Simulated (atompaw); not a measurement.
## polonium (Po): from the effect back to the setting (PAW (atompaw))

Base potential:

* Element: polonium (Po)
* Generator: atompaw 4.2.0.5
* Type: PAW
* Functional: PBE
* Relativity: scalar-relativistic
* Frozen core: [Xe] 4f14
* Valence charge: 16
* Reference configuration: 5d10 6s2 6p4
* Partial waves: 6s (bound): rc 2.70 bohr; 6s channel at -0.85 Ry: rc 2.70 bohr; 6p (bound): rc 2.70 bohr; 6p channel at 0.15 Ry: rc 2.70 bohr; 5d (bound): rc 2.70 bohr; 5d channel at 1.75 Ry: rc 1.90 bohr
* Local potential: bessel scheme, radius 2.35 bohr
* Core correction: smooth core density matched at 2.55 bohr
* Augmentation charge: gaussian compensation charge, radius 2.15 bohr; PAW radius 2.70 bohr; waves and projectors: custom polynom vanderbiltortho

Cutoffs, loose and tight: the cutoffs (Ry, on a coarse ladder) from which the occupation-weighted sum of valence levels, in a spherical-Bessel basis at the reference potential, stays within 10 and 1 mRy of its value at 400 Ry. They see the waves, projectors and local potential, not the compensation charge or the core.

Only the scale of all radii (base = 1) is moved:

```
scale of all radii (base = 1)  cutoff, loose  cutoff, tight  bound ghosts
                         0.74          40 Ry          70 Ry             p
                          0.8          35 Ry          55 Ry          none
                         0.91          25 Ry          40 Ry          none
                            1          18 Ry          30 Ry          none
                         1.03          18 Ry          25 Ry          none
                          1.1          12 Ry          21 Ry          none
                         1.17          10 Ry          18 Ry          none
                         1.21           8 Ry          15 Ry          none
                          1.3           8 Ry          12 Ry          none
```

Task: One more run gave cutoff, loose: 30 Ry; cutoff, tight: 45 Ry; bound ghosts: none. Which value of the scale of all radii (base = 1) was used?

Result: 0.85. The tight cutoff moves one way along this sweep, from 70 Ry at 0.74 to 12 Ry at 1.3, which places the run between 0.8 and 0.91.

Run times: 11 timed runs behind this needed 6.5 to 7.2 s of wall time each (median 6.8 s), on one thread (processor not recorded).
